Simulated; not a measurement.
CF$_{2}$GeN, SMILES `N#[C][Ge]([F])[F]` radical, relaxed with UKS PBE0-D4/def2-TZVP from a PBE-D4/def2-SVP geometry. The force threshold is 0.005 eV/Å; the program also tests the step.

Total charge 0; spin multiplicity 2.

Start:

```xyz
5

N    -1.479    0.302   -1.795
C    -0.649    0.109   -0.986
Ge    0.824   -0.253    0.245
F     1.099    1.239    1.118
F     0.204   -1.396    1.417
```

By how much does the energy fall, and how many steps does the optimiser take? (An estimate is asked.)

The program gave: 1.50 kcal/mol, in 7 steps, 1 of them rejected.

Which bonds change most? (Best estimate.)

Computed: Ge3–F4 from 1.751 to 1.719 Å; Ge3–F5 from 1.751 to 1.719 Å; C2–Ge3 from 1.953 to 1.929 Å; N1–C2 from 1.175 to 1.152 Å.

Give the relaxed structure. (Estimate.)

Computed: 
```xyz
5

N    -1.446    0.290   -1.790
C    -0.663    0.117   -0.962
Ge    0.799   -0.244    0.243
F     1.095    1.212    1.108
F     0.215   -1.375    1.400
```

Wall times of runs on this molecule (5 atoms): PBE0-D4/def2-SVP single point, 3.4 s; PBE0-D4/def2-TZVP relaxation, 48 s; PBE0-D4/def2-TZVP vibrational analysis, 3 min. They ran on 2 threads (processor not recorded). The program was a development build.
